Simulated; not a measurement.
Program: an electronic-structure code.

Input file:

```yaml
crystal:
  lattice:
    - [6.6, 0.0, 0.0]
    - [0.0, 6.6, 0.0]
    - [0.0, 0.0, 6.6]
  atoms:
    - { symbol: Nb, position: [-0.03580068, -0.00451237, 0.02647813] }
    - { symbol: Nb, position: [0.56608851, 0.03486301, 0.00776873] }
    - { symbol: Nb, position: [-0.02056679, 0.52390982, -0.04909742] }
    - { symbol: Nb, position: [0.01827693, -0.01677299, 0.4977595] }
    - { symbol: Nb, position: [0.2198281, 0.24604976, 0.19975621] }
    - { symbol: Nb, position: [0.50315278, 0.51394067, -0.02896142] }
    - { symbol: Nb, position: [0.52521446, -0.00048799, 0.52152277] }
    - { symbol: Nb, position: [0.7447204, 0.26164892, 0.25690047] }
    - { symbol: Nb, position: [-0.03119508, 0.46695989, 0.4934269] }
    - { symbol: Nb, position: [0.24682939, 0.69714324, 0.25280332] }
    - { symbol: Nb, position: [0.23463042, 0.23661946, 0.76846297] }
    - { symbol: Nb, position: [0.48418982, 0.44472921, 0.500839] }
    - { symbol: Nb, position: [0.74894666, 0.7485963, 0.26697116] }
    - { symbol: Nb, position: [0.78303624, 0.27161306, 0.74600171] }
    - { symbol: Nb, position: [0.27387185, 0.72278858, 0.66476546] }
    - { symbol: Nb, position: [0.74389873, 0.7674954, 0.73227424] }
    - { symbol: Li, position: [0.27786809, 0.85848776, -0.02224606] }
basis:
  ecutwfc: 30.0
kpoints:
  mp_grid: { grid: [3, 3, 3] }
hamiltonian:
  xc: pbesol
scf:
  occupations: { method: fermi_dirac, width: 0.15 }
  lower_state_search: "off"
  max_iter: 90
md:
  timestep: 1
  n_steps: 25
  ensemble: nvt_langevin
  temperature: 1680.0
  initial_velocities: maxwell_boltzmann
  seed: 311454
  friction: 0.02
```

Run as:

```bash
$ dft run input.yaml --threads 4 --pin off --max-ram 10240MiB --backend cpu --events-out ev --progress --plain --runs-dir out
```

Q: Does this input run?

A: The input was rejected before any iteration.

```
Error: inconsistent input (basis.ecutwfc, kpoints): the smallest per-k basis holds n_pw = 93 plane waves (k-point 0, counted from 0 among those solved) but the deck needs at least 107 band(s) per channel, and no run solves more bands than the smallest per-k basis has plane waves; raise basis.ecutwfc until the smallest per-k basis, which caps the automatic band count, holds at least 107 plane waves
```

The PBEsol dynamics run behind this (17 atoms in its input) lasted 0.21 s of wall time on 4 threads of Intel Xeon Platinum 8259CL (Skylake/Cascade Lake), with a peak memory of 0.1 GiB. The host was shared, and the program was a development build.
